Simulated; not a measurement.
Calculated with an electronic-structure code (gas phase, PBE0-D4/def2-TZVP geometries, no zero-point term in ΔE). CCSD(T)/CBS adds triple-zeta CCSD(T) − MP2 to the extrapolated MP2 energy (def2 sets, frozen cores). DFT in def2-TZVPP. B3LYP here is the variant with VWN-RPA as its local correlation; programs differ in this. HSE06 is defined as in plane-wave codes. For Ge outer-core shells are correlated without core-valence functions, which leaves a few kJ/mol of doubt a bond. Scalar relativity is left out up to krypton.

`[GeH3][CH]1BOB1` + CH₃NH₂ → `C[NH][GeH3]` + `B1CBO1`  (ligand exchange at a Ge–C bond)

| level | ΔE (kJ/mol) | difference from CCSD(T)/CBS |
| --- | --- | --- |
| LDA (SPW92) | 10.6 | -2.6 |
| PBE-D4 | 13.1 | -0.1 |
| revPBE-D4 | 12.9 | -0.3 |
| BLYP-D4 | 7.3 | -5.9 |
| r2SCAN-D4 | 11.2 | -2.0 |
| B97M-V | 8.7 | -4.5 |
| PBE0-D4 | 13.9 | 0.7 |
| B3LYP-D4 | 8.1 | -5.1 |
| r2SCANh-D4 | 11.6 | -1.6 |
| r2SCAN0-D4 | 12.1 | -1.1 |
| HSE06-D4 | 13.9 | 0.7 |
| BHLYP-D4 | 8.1 | -5.1 |
| CAM-B3LYP-D4 | 5.2 | -8.0 |
| ωB97X-V | 8.0 | -5.2 |
| ωB97M-V | 9.8 | -3.4 |
| B2PLYP | 7.7 | -5.5 |
| PBE-QIDH | 13.6 | 0.4 |
| PBE | 11.4 | -1.8 |
| revPBE | 11.4 | -1.8 |
| BLYP | 4.2 | -9.0 |
| PBE0 | 12.2 | -1.0 |
| r2SCANh | 11.1 | -2.1 |
| r2SCAN0 | 11.5 | -1.7 |
| HSE06 | 12.2 | -1.0 |
| CAM-B3LYP | 3.3 | -9.9 |
| LC-ωPBE | 9.4 | -3.8 |
| RPA@PBE/def2-TZVPP | 13.4 | 0.2 |
| HF/def2-SVP | -0.3 | -13.5 |
| CCSD/def2-SVP | 5.4 | -7.8 |
| CCSD(T)/def2-SVP | 6.8 | -6.4 |
| HF/def2-TZVPP | 1.5 | -11.7 |
| MP2/def2-TZVPP | 14.8 | 1.6 |
| SCS-MP2/def2-TZVPP | 11.2 | -2.0 |
| CCSD/def2-TZVPP | 11.6 | -1.6 |
| CCSD(T)/def2-TZVPP | 13.2 | 0.0 |
| HF/def2-QZVPP | 0.9 | -12.3 |
| MP2/def2-QZVPP | 14.6 | 1.4 |
| HF/CBS(def2) | 0.8 | -12.4 |
| MP2/CBS(def2) | 14.7 | 1.5 |
| CCSD/CBS(def2) | 11.5 | -1.7 |
| CCSD(T)/CBS | 13.2 | 0 |

Largest T1 diagnostic among the species: 0.014.

At CCSD(T), def2-SVP lies −6.4 kJ/mol from the extrapolated value and def2-TZVPP +0.0 kJ/mol. Leaving LDA and LC-ωPBE aside and taking each functional with its dispersion term where it has one, the values spread over 8.7 kJ/mol, from CAM-B3LYP-D4 to HSE06-D4. In def2-TZVPP, CCSD(T) changes the Hartree–Fock value by +11.7 kJ/mol (the triples alone add +1.6 kJ/mol) and MP2 changes it by +13.3 kJ/mol.

CCSD(T)/CBS has its own doubt, a few kJ/mol and more with outer-core shells, so smaller differences from it don't rank the levels.

Wall-clock times of runs on species here (7 to 11 atoms): revPBE-D4/def2-TZVPP single point (4 runs), 0.85 to 2.8 s each; PBE0-D4/def2-TZVPP single point (4 runs), 1.1 to 4 s each; B3LYP-D4/def2-TZVPP single point (4 runs), 1.5 to 6.5 s each; r2SCANh-D4/def2-TZVPP single point (4 runs), 1.9 to 7.5 s each; wB97M-V/def2-TZVPP single point (4 runs), 4.1 to 19 s each; PBE0-D4/def2-TZVP vibrational analysis (4 runs), 25 s to 2.8 min each. They ran on 2 to 4 threads of Arm Neoverse V1 or Intel Xeon 6975P-C (where recorded). Some hosts were shared, and the program was a development build.
